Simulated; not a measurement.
Molecular dynamics of Mo₂₄HCl

Input:

```yaml
accuracy: low
crystal:
  lattice:
    - [6.3, 0.0, 0.0]
    - [4.725, 6.682159, 0.0]
    - [0.0, 0.0, 19.682159]
  atoms:
    - { symbol: Mo, position: [-0.25, 0.3333333, 0.0508074] }
    - { symbol: Mo, position: [0.25, 0.3333333, 0.0508074] }
    - { symbol: Mo, position: [-0.25, 0.6666667, 0.0508074] }
    - { symbol: Mo, position: [0.25, 0.6666667, 0.0508074] }
    - { symbol: Mo, position: [-0.25, 1.0, 0.0508074] }
    - { symbol: Mo, position: [0.25, 1.0, 0.0508074] }
    - { symbol: Mo, position: [0.00042246, 0.00010843, 0.15827126] }
    - { symbol: Mo, position: [0.50027374, -0.00022412, 0.15799585] }
    - { symbol: Mo, position: [0.00014516, 0.33338249, 0.15817986] }
    - { symbol: Mo, position: [0.50021511, 0.33363657, 0.15810532] }
    - { symbol: Mo, position: [0.00034307, 0.66671724, 0.15855125] }
    - { symbol: Mo, position: [0.50040575, 0.6666561, 0.15811419] }
    - { symbol: Mo, position: [-0.25065754, 0.33523888, 0.27311689] }
    - { symbol: Mo, position: [0.2509158, 0.3324635, 0.27299848] }
    - { symbol: Mo, position: [-0.25071956, 0.66764872, 0.27300058] }
    - { symbol: Mo, position: [0.25105268, 0.66573669, 0.27325035] }
    - { symbol: Mo, position: [-0.25025294, 1.00124049, 0.27306261] }
    - { symbol: Mo, position: [0.25172182, 0.99829647, 0.27313469] }
    - { symbol: Mo, position: [-0.0030581, 0.00223462, 0.37962924] }
    - { symbol: Mo, position: [0.50020906, 0.00204237, 0.3804738] }
    - { symbol: Mo, position: [0.00320983, 0.33150703, 0.3797147] }
    - { symbol: Mo, position: [0.50109728, 0.3318651, 0.38032485] }
    - { symbol: Mo, position: [0.00062663, 0.66688656, 0.37926192] }
    - { symbol: Mo, position: [0.50252228, 0.66608448, 0.38389143] }
    - { symbol: Cl, position: [0.47880458, 0.68261018, 0.5234801] }
    - { symbol: H, position: [0.25328876, 0.72625773, 0.49787233] }
basis:
  ecutwfc: 420.0
kpoints:
  mp_grid: { grid: [2, 2, 1] }
hamiltonian:
  xc: pbe
  dispersion: d3bj
scf:
  occupations: { method: fermi_dirac, width: 0.05 }
  lower_state_search: "off"
md:
  timestep: 0.75
  n_steps: 90
  ensemble: nve
  temperature: 1400.0
  initial_velocities: maxwell_boltzmann
  seed: 835738
  constraints: [{ sites: [0, 1, 2, 3, 4, 5] }]
```

Run as:

```bash
$ dft run input.yaml --threads 4 --pin off --max-ram 10240MiB --backend cpu --events-out ev --progress --plain --runs-dir out
```

It starts from a partly relaxed structure (largest force component 0.22 eV/Å).

Output, in part (step lines):

```
md step     0: t =     0.00 fs  T =  1400.0 K  F+E_penalty+E_count = -120039.98381168 eV  E_kin = 3.619280 eV  conserved = -120036.36453171 eV  (9 SCF iters)
[... lines left out ...]
```

The steps, from the saved trajectory:

```csv
time (fs),T (K),potential energy less start (eV),conserved less start (meV/atom)
0.0,1400,0.000,0.00
2.2,1409,-0.022,0.01
4.5,1412,-0.030,0.01
6.8,1413,-0.034,0.01
9.0,1411,-0.028,-0.01
11.2,1397,0.008,-0.01
13.5,1425,-0.063,0.05
15.8,1509,-0.288,-0.30
18.0,1359,0.103,-0.12
20.2,1111,0.745,-0.09
22.5,975,1.105,0.28
24.8,1198,0.514,-0.30
27.0,1260,0.356,-0.23
29.2,1080,0.827,-0.04
31.5,875,1.359,0.04
33.8,728,1.738,0.05
36.0,671,1.886,0.05
38.2,701,1.808,0.04
40.5,793,1.569,-0.01
42.8,894,1.304,-0.11
45.0,894,1.304,-0.14
47.2,828,1.484,0.21
49.5,1017,0.989,-0.10
51.8,1202,0.507,-0.20
54.0,1191,0.537,-0.06
56.2,1110,0.752,0.05
58.5,1073,0.844,0.00
60.8,1044,0.917,-0.07
63.0,961,1.136,0.00
65.2,899,1.297,0.04
67.5,935,1.203,0.06
```

The run went to its last step. The conserved energy stayed within 0.34 meV per atom of its start (net change 0.057 meV per atom), so the integration is sound. A run of 0.068 ps of so small a system gives no equilibrium averages. Limits of this set-up: coarse k mesh, thin slab, slab without dipole correction, low accuracy level.

Mean squared displacements from the first frame to the last: Mo 0.04 Å², Cl 0.55 Å², H 13.01 Å².

Last frame:

```xyz
26
Lattice="6.3000 0.0000 0.0000 4.7250 6.6822 0.0000 0.0000 0.0000 19.6822" Properties=species:S:1:pos:R:3
Mo 0.000 2.227 1.000
Mo 3.150 2.227 1.000
Mo 1.575 4.455 1.000
Mo 4.725 4.455 1.000
Mo 3.150 6.682 1.000
Mo 6.300 6.682 1.000
Mo -0.057 0.057 3.128
Mo 3.066 0.166 3.120
Mo 1.502 2.261 3.159
Mo 4.773 2.356 3.078
Mo 3.080 4.537 3.121
Mo 6.347 4.605 3.207
Mo -0.078 2.410 5.568
Mo 3.091 2.254 5.368
Mo 1.494 4.516 5.388
Mo 4.626 4.519 5.309
Mo 3.045 6.814 5.365
Mo 6.244 6.780 5.596
Mo -0.125 0.202 7.584
Mo 3.144 0.212 7.683
Mo 1.504 2.303 7.768
Mo 4.615 2.585 7.606
Mo 3.083 4.458 7.462
Mo 6.379 4.730 7.942
Cl 6.654 5.111 10.023
H 1.589 4.864 8.708
```

Run time: 11 min on 4 threads of Intel(R) Xeon(R) Platinum 8488C (Sapphire Rapids), with other jobs on the host, peak memory 3.4 GiB.
